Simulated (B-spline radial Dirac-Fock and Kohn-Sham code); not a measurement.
**X-ray scattering factor of Zn¹²⁺**

System: zinc as Zn¹²⁺ in the configuration 1s2 2s2 2p6 3s2 3p6.

The computed values come from a radial atomic solver: Dirac-Fock orbitals of the configuration average with a finite nucleus. f₀ is the Fourier transform of the spherical electron density, S the Waller-Hartree incoherent function, and s = sin θ/λ.

```csv
s (Å⁻¹),f₀,S
0,18.000,0.000
0.06,17.900,0.112
0.08,17.822,0.198
0.1,17.724,0.306
0.12,17.605,0.437
0.16,17.307,0.759
0.19,17.036,1.048
0.24,16.503,1.600
0.3,15.755,2.349
0.38,14.629,3.419
0.48,13.135,4.751
0.6,11.404,6.215
0.74,9.673,7.669
0.93,7.967,9.230
1.16,6.709,10.626
1.46,5.709,11.959
1.82,4.710,13.206
2.28,3.513,14.427
2.85,2.405,15.432
3.57,1.653,16.179
4.46,1.264,16.733
5.58,1.032,17.192
6.99,0.810,17.558
```

f₀ starts at the number of electrons, 18, and has fallen to half at s ≈ 0.81 Å⁻¹. The sum of ⟨r²⟩ over the electrons is 3.796 bohr².
